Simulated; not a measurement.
`[Cl][Al]1[CH]=[CH]1` + H–F → `[F][Al]1[CH]=[CH]1` + HCl at 600 K and 1 bar (ligand exchange at the Al–Cl bond).

Isolated molecules relaxed with PBE0-D4/def2-TZVP; ΔE leaves out vibrations. CBS: MP2 limit from def2 TZ/QZ plus the TZ coupled-cluster correction, frozen cores. This one scheme is used for every species.

```tsv
species	CCSD(T)/CBS energy (Eh)	H − E (kJ/mol)	S (J/(mol·K))
`[Cl][Al]1[CH]=[CH]1`	-779.08977	123.3	350.2
H–F	-100.39570	42.3	194.0
`[F][Al]1[CH]=[CH]1`	-419.10904	124.4	336.2
HCl	-460.38127	35.4	207.2
```

H − E and S are ideal-gas, rigid-rotor, harmonic terms from PBE0-D4/def2-TZVP. 1 Eh = 2625.50 kJ/mol, R = 8.31446 J/(mol·K).

**Question.** By hand: ΔE, ΔH, ΔS and ΔG.

**Answer.** ΔE = (-419.10904) + (-460.38127) − (-779.08977) − (-100.39570) = -0.00484 Eh = -12.7 kJ/mol. Δ(H − E) = 124.4 + 35.4 − 123.3 − 42.3 = -5.8, so ΔH = -18.5 kJ/mol. ΔS = 336.2 + 207.2 − 350.2 − 194.0 = -0.8 J/(mol·K). ΔG = -18.5 − 600 × (-0.8)/1000 = -18.0 kJ/mol.

**Question.** By hand: the equilibrium constant, and the temperature at which ΔG would vanish if ΔH and ΔS stayed fixed.

**Answer.** log₁₀ K = −ΔG/(RT ln 10) = 1.6. ΔG = 0 at ΔH/ΔS = 23125 K, far beyond where these terms or the molecules hold.

The number of gas molecules stays the same, so ΔS is small and ΔH decides. A doubt of 5 kJ/mol in ΔE shifts log₁₀ K by 0.4 here. These are equilibria of isolated gas molecules and say nothing of rates. Largest T1 diagnostic: 0.014 (customary marks: 0.02 for closed shells, 0.045 for open ones).

Wall-clock times of runs on species here (2 to 6 atoms): PBE0-D4/def2-TZVP relaxation (4 runs), 0.65 to 18 s each; PBE0-D4/def2-TZVP vibrational analysis (4 runs), 1.2 to 74 s each. They ran on 2 threads of Arm Neoverse V1 (where recorded). Some hosts were shared with other jobs. The program was a development build.
